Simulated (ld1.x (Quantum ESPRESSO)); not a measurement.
# chromium (Cr): TM pseudisation with PBEsol, scalar-relativistic reference atom.

ld1.x (Quantum ESPRESSO) 7.5 was run on this input:

```
&input
   title='Cr', zed=24., rel=1, dft='PBESOL', iswitch=3,
   config='[Ar] 3d5.5 4s0.5 4p0',
   nld=3, rlderiv=1.80, eminld=-7.0, emaxld=5.0, deld=0.02
 /
 &inputp
   pseudotype=2, tm=.true., lloc=-2, rcloc=0.95,
   nlcc=.false.,
   file_pseudopw='Cr.UPF', file_wfcaegen='ae.wfc', file_wfcncgen='nc.wfc', file_beta='beta', file_chi='chi'
 /
3
3S  1  0   2.00   0.00  1.15  1.15  0.0
3P  2  1   6.00   0.00  1.30  1.30  0.0
3D  3  2   5.50   0.00  1.65  1.65  0.0
 &test
   configts(1)='3s2 3p6 3d5.5 4s0.5 4p0'
 /
```

Command:

```bash
ld1.x < Cr.in > Cr.out
```

The program printed (shortened: banner, matrices, multipoles, cross overlaps and the repeated all-electron block are left out):

```
Program LD1 v.7.5
     --------------------------- All-electron run ----------------------------

     Cr
     scalar relativistic calculation

     atomic number is 24.00
     dft =PBESOL   lsd =0 sic =0 latt =0  beta=0.20 tr2=1.0E-14
     Exchange-correlation= PBESOL
                           (   1   4  10   8   0   0   0)
     mesh =1183 r(mesh) =  99.18097 a.u. xmin = -7.00 dx = 0.01250
     1 Ry =  13.60569312 eV, c = 137.03599908

     n l     nl                  e(Ry)          e(Ha)          e(eV)
     1 0     1S 1( 2.00)      -431.6650      -215.8325     -5873.1015
     2 0     2S 1( 2.00)       -48.8680       -24.4340      -664.8836
     2 1     2P 1( 6.00)       -41.0750       -20.5375      -558.8538
     3 0     3S 1( 2.00)        -5.3237        -2.6618       -72.4324
     3 1     3P 1( 6.00)        -3.2374        -1.6187       -44.0467
     3 2     3D 1( 5.50)        -0.1428        -0.0714        -1.9425
     4 0     4S 1( 0.50)        -0.2725        -0.1363        -3.7080
     4 1     4P 1( 0.00)        -0.0609        -0.0305        -0.8292

     final scf error:  8.9E-15 reached in  40 iterations

     Etot =   -2098.853951 Ry,   -1049.426976 Ha,  -28556.362771 eV

     Ekin =    2119.821231 Ry,    1059.910615 Ha,   28841.637143 eV
     Encl =   -5013.251996 Ry,   -2506.625998 Ha,  -68208.768206 eV
     Eh   =     889.710993 Ry,     444.855497 Ha,   12105.134741 eV
     Exc  =     -95.134179 Ry,     -47.567090 Ha,   -1294.366448 eV

     normalization and overlap integrals

     s(1S/1S) =  1.000000  <r> =   0.0636  <r2> =    0.0054  r(max) =   0.0417
     s(2S/2S) =  1.000000  <r> =   0.2934  <r2> =    0.1017  r(max) =   0.2428
     s(2P/2P) =  1.000000  <r> =   0.2600  <r2> =    0.0832  r(max) =   0.1988
     s(3S/3S) =  1.000000  <r> =   0.9042  <r2> =    0.9456  r(max) =   0.7764
     s(3P/3P) =  1.000000  <r> =   0.9698  <r2> =    1.1137  r(max) =   0.7961
     s(3D/3D) =  1.000000  <r> =   1.6387  <r2> =    4.0417  r(max) =   0.8474
     s(4S/4S) =  1.000000  <r> =   3.5075  <r2> =   14.4040  r(max) =   2.8135
     s(4P/4P) =  1.000000  <r> =   5.5262  <r2> =   37.1264  r(max) =   4.0937

     ------------------------ End of All-electron run ------------------------

     --------------------- Generating NC pseudopotential ---------------------

      Generating local potential from pseudized AE potential:
      Matching radius rcloc =   0.9500
      Enforcing V''(0)=0 (lloc=-2)

      Local pseudo, rcloc= 0.948 Estimated cut-off energy=    34.53 Ry

      Wfc   3S  rcut= 1.158  Using Troullier-Martins method

      Wfc   3P  rcut= 1.313  Using Troullier-Martins method

      Wfc   3D  rcut= 1.644  Using Troullier-Martins method

     ------------------- End of pseudopotential generation -------------------

     Computing logarithmic derivative in   1.80528
     Computing logarithmic derivative in   1.80528
     Computing the partial wave expansion
     R is outside the sphere for l=    0 j= 0.00
     R is outside the sphere for l=    1 j= 0.00
     R is outside the sphere for l=    2 j= 0.00

     ---------------------- Testing the pseudopotential ----------------------

     Cr
     scalar relativistic calculation

     atomic number is 24.00   valence charge is 14.00
     dft =PBESOL   lsd =0 sic =0 latt =0  beta=0.20 tr2=1.0E-14
     mesh =1183 r(mesh) =  99.18097 xmin = -7.00 dx = 0.01250

     n l     nl             e AE (Ry)        e PS (Ry)    De AE-PS (Ry)
     1 0     3S   1( 2.00)       -5.32368       -5.32371        0.00003
     2 1     3P   1( 6.00)       -3.23737       -3.23739        0.00002
     3 2     3D   1( 5.50)       -0.14277       -0.14277        0.00000
     2 0     4S   1( 0.50)       -0.27253       -0.27798        0.00545  !
     3 1     4P   1( 0.00)       -0.06094       -0.06116        0.00021

     eps = 9.7E-15  iter =119

     Etot =   -2098.853951 Ry,   -1049.426976 Ha,  -28556.362771 eV
     Etotps =  -171.737585 Ry,     -85.868792 Ha,   -2336.608875 eV

     Ekin =      80.991558 Ry,      40.495779 Ha,    1101.946283 eV
     Encl =    -378.533542 Ry,    -189.266771 Ha,   -5150.211212 eV
     Ehrt =     146.735106 Ry,      73.367553 Ha,    1996.432825 eV
     Ecxc =     -19.446461 Ry,      -9.723230 Ha,    -264.582580 eV
     Epseu=      -1.484246 Ry,      -0.742123 Ha,     -20.194191 eV

     ---------------------- End of pseudopotential test ----------------------
```

Generation and configuration tests took about 1.9 s on one core of a shared server CPU.

Transferability test of the new file with ld1.x, input:

```
&input
   title='Cr', zed=24., rel=1, dft='PBESOL', iswitch=2,
   config='[Ar] 3d5.5 4s0.5 4p0'
 /
 &test
   file_pseudo='Cr.UPF', nconf=8,
   configts(1)='3s2 3p6 3d5.5 4s0.5 4p0',
   configts(2)='3s2 3p6 3d5 4s1 4p0',
   configts(3)='3s2 3p6 3d5 4s0 4p0',
   configts(4)='3s2 3p6 3d4 4s0 4p0',
   configts(5)='3s2 3p5 3d5 4s1 4p0',
   configts(6)='3s2 3p6 3d4 4s2 4p0',
   configts(7)='3s2 3p6 3d4 4s1 4p1',
   configts(8)='3s2 3p6 3d6 4s0 4p0'
 /
```

```bash
ld1.x < Cr.test.in > Cr.test.out
```

Pseudopotential blocks of its output, shortened (energy terms left out):

```
     ---------------------- Testing the pseudopotential ----------------------

     n l     nl             e AE (Ry)        e PS (Ry)    De AE-PS (Ry)
     1 0     3S   1( 2.00)       -5.32368       -5.32371        0.00003
     2 1     3P   1( 6.00)       -3.23737       -3.23739        0.00002
     3 2     3D   1( 5.50)       -0.14277       -0.14277        0.00000
     2 0     4S   1( 0.50)       -0.27253       -0.27798        0.00545  !
     3 1     4P   1( 0.00)       -0.06094       -0.06116        0.00021

     eps = 7.0E-15  iter = 31

     Etot =   -2098.853951 Ry,   -1049.426976 Ha,  -28556.362771 eV
     Etotps =  -171.737585 Ry,     -85.868792 Ha,   -2336.608877 eV

     ---------------------- End of pseudopotential test ----------------------

          ---------------------- Testing the pseudopotential ----------------------

     n l     nl             e AE (Ry)        e PS (Ry)    De AE-PS (Ry)
     1 0     3S   1( 2.00)       -5.42207       -5.42044       -0.00162
     2 1     3P   1( 6.00)       -3.33220       -3.33071       -0.00149
     3 2     3D   1( 5.00)       -0.21523       -0.21353       -0.00170
     2 0     4S   1( 1.00)       -0.29513       -0.30037        0.00523  !
     3 1     4P   1( 0.00)       -0.07013       -0.06974       -0.00039

     eps = 8.8E-15  iter =112

     Etot =   -2098.907094 Ry,   -1049.453547 Ha,  -28557.085811 eV
     Etotps =  -171.793820 Ry,     -85.896910 Ha,   -2337.373993 eV
     dEtot_ae =      -0.053142 Ry
     dEtot_ps =      -0.056235 Ry,   Delta E=       0.003092 Ry

     ---------------------- End of pseudopotential test ----------------------

          ---------------------- Testing the pseudopotential ----------------------

     n l     nl             e AE (Ry)        e PS (Ry)    De AE-PS (Ry)
     1 0     3S   1( 2.00)       -5.93270       -5.93506        0.00236
     2 1     3P   1( 6.00)       -3.84592       -3.84826        0.00233
     3 2     3D   1( 5.00)       -0.72348       -0.72576        0.00229
     2 0     4S   1( 0.00)       -0.72336       -0.73250        0.00914  !
     3 1     4P   1( 0.00)       -0.43085       -0.43224        0.00139

     eps = 8.3E-15  iter = 72

     Etot =   -2098.401970 Ry,   -1049.200985 Ha,  -28550.213258 eV
     Etotps =  -171.281567 Ry,     -85.640783 Ha,   -2330.404437 eV
     dEtot_ae =       0.451981 Ry
     dEtot_ps =       0.456018 Ry,   Delta E=      -0.004037 Ry

     ---------------------- End of pseudopotential test ----------------------

          ---------------------- Testing the pseudopotential ----------------------

     n l     nl             e AE (Ry)        e PS (Ry)    De AE-PS (Ry)
     1 0     3S   1( 2.00)       -6.97358       -6.97867        0.00508  !
     2 1     3P   1( 6.00)       -4.87384       -4.87911        0.00527  !
     3 2     3D   1( 4.00)       -1.67673       -1.67941        0.00267
     2 0     4S   1( 0.00)       -1.35405       -1.37034        0.01629  !
     3 1     4P   1( 0.00)       -0.97237       -0.97557        0.00321

     eps = 7.9E-15  iter = 51

     Etot =   -2097.224933 Ry,   -1048.612467 Ha,  -28534.198853 eV
     Etotps =  -170.101708 Ry,     -85.050854 Ha,   -2314.351640 eV
     dEtot_ae =       1.629018 Ry
     dEtot_ps =       1.635877 Ry,   Delta E=      -0.006859 Ry

     ---------------------- End of pseudopotential test ----------------------

          ---------------------- Testing the pseudopotential ----------------------

     n l     nl             e AE (Ry)        e PS (Ry)    De AE-PS (Ry)
     1 0     3S   1( 2.00)       -6.39019       -6.39918        0.00899  !
     2 1     3P   1( 5.00)       -4.28712       -4.29211        0.00499
     3 2     3D   1( 5.00)       -1.08506       -1.08381       -0.00125
     2 0     4S   1( 1.00)       -0.84993       -0.85997        0.01004  !
     3 1     4P   1( 0.00)       -0.51953       -0.51894       -0.00059

     eps = 7.5E-15  iter = 24

     Etot =   -2095.128062 Ry,   -1047.564031 Ha,  -28505.669459 eV
     Etotps =  -168.012495 Ry,     -84.006247 Ha,   -2285.926443 eV
     dEtot_ae =       3.725890 Ry
     dEtot_ps =       3.725090 Ry,   Delta E=       0.000799 Ry

     ---------------------- End of pseudopotential test ----------------------

          ---------------------- Testing the pseudopotential ----------------------

     n l     nl             e AE (Ry)        e PS (Ry)    De AE-PS (Ry)
     1 0     3S   1( 2.00)       -5.71421       -5.70573       -0.00847  !
     2 1     3P   1( 6.00)       -3.61365       -3.60582       -0.00783  !
     3 2     3D   1( 4.00)       -0.44218       -0.43295       -0.00924  !
     2 0     4S   1( 2.00)       -0.36221       -0.36722        0.00500  !
     3 1     4P   1( 0.00)       -0.10217       -0.10036       -0.00181

     eps = 6.5E-15  iter =100

     Etot =   -2098.913967 Ry,   -1049.456984 Ha,  -28557.179328 eV
     Etotps =  -171.810725 Ry,     -85.905362 Ha,   -2337.603993 eV
     dEtot_ae =      -0.060016 Ry
     dEtot_ps =      -0.073140 Ry,   Delta E=       0.013124 Ry

     ---------------------- End of pseudopotential test ----------------------

          ---------------------- Testing the pseudopotential ----------------------

     n l     nl             e AE (Ry)        e PS (Ry)    De AE-PS (Ry)
     1 0     3S   1( 2.00)       -5.82556       -5.82219       -0.00337
     2 1     3P   1( 6.00)       -3.72518       -3.72243       -0.00275
     3 2     3D   1( 4.00)       -0.54787       -0.54312       -0.00475
     2 0     4S   1( 1.00)       -0.42843       -0.43619        0.00776  !
     3 1     4P   1( 1.00)       -0.15516       -0.15496       -0.00020

     eps = 9.7E-15  iter = 40

     Etot =   -2098.647195 Ry,   -1049.323598 Ha,  -28553.549710 eV
     Etotps =  -171.536536 Ry,     -85.768268 Ha,   -2333.873466 eV
     dEtot_ae =       0.206756 Ry
     dEtot_ps =       0.201049 Ry,   Delta E=       0.005707 Ry

     ---------------------- End of pseudopotential test ----------------------

          ---------------------- Testing the pseudopotential ----------------------

     n l     nl             e AE (Ry)        e PS (Ry)    De AE-PS (Ry)
     1 0     3S   1( 2.00)       -5.25617       -5.25735        0.00118
     2 1     3P   1( 6.00)       -3.17258       -3.17364        0.00106
     3 2     3D   1( 6.00)       -0.09639       -0.09754        0.00115
     2 0     4S   1( 0.00)       -0.25962       -0.26541        0.00579  !
     3 1     4P   1( 0.00)       -0.05825       -0.05908        0.00083

     eps = 6.8E-15  iter = 53

     Etot =   -2098.780141 Ry,   -1049.390070 Ha,  -28555.358530 eV
     Etotps =  -171.661236 Ry,     -85.830618 Ha,   -2335.570097 eV
     dEtot_ae =       0.073810 Ry
     dEtot_ps =       0.076349 Ry,   Delta E=      -0.002539 Ry

     ---------------------- End of pseudopotential test ----------------------
```
